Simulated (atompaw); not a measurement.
## Building the PAW (atompaw) potential for tellurium (Te) (LDA (PW92), scalar-relativistic).

```json
{
  "Element": "Te",
  "Generator": "atompaw 4.2.0.5",
  "Type": "PAW",
  "Functional": "LDA (PW92)",
  "Relativity": "scalar-relativistic",
  "Frozen core": "[Kr] 4d10",
  "Valence charge": "6",
  "Reference configuration": "5s2 5p4",
  "Partial waves": "5s (bound): rc 1.90 bohr; 5s channel at 3.75 Ry: rc 1.90 bohr; 5p (bound): rc 1.90 bohr; 5p channel at 0.05 Ry: rc 1.15 bohr",
  "Local potential": "bessel scheme, radius 1.40 bohr",
  "Core correction": "smooth core density matched at 1.60 bohr",
  "Augmentation charge": "gaussian compensation charge, radius 1.45 bohr; PAW radius 1.90 bohr; waves and projectors: custom polynom2 7 10 vanderbiltortho"
}
```

All-electron outer shells of the reference configuration (LDA (PW92), scalar-relativistic, ld1.x):

| shell | level (eV) | outermost node (bohr) | outermost maximum (bohr) |
| --- | --- | --- | --- |
| 4p | -114.20 | 0.38 | 0.74 |
| 4d | -41.70 | 0.36 | 0.81 |
| 5s | -15.36 | 0.91 | 1.77 |
| 5p | -6.11 | 1.00 | 2.17 |

Question: Is a potential produced?

Answer: No. atompaw 4.2.0.5 stopped with "atompaw: The overlap operator has at least one negative eigenvalue!": the overlap operator built from these waves and projectors is not positive definite.

Timing: the atompaw run behind this lasted 3.6 s of wall time on one thread (processor not recorded). Launch command: `atompaw < Te.input > Te.log`.
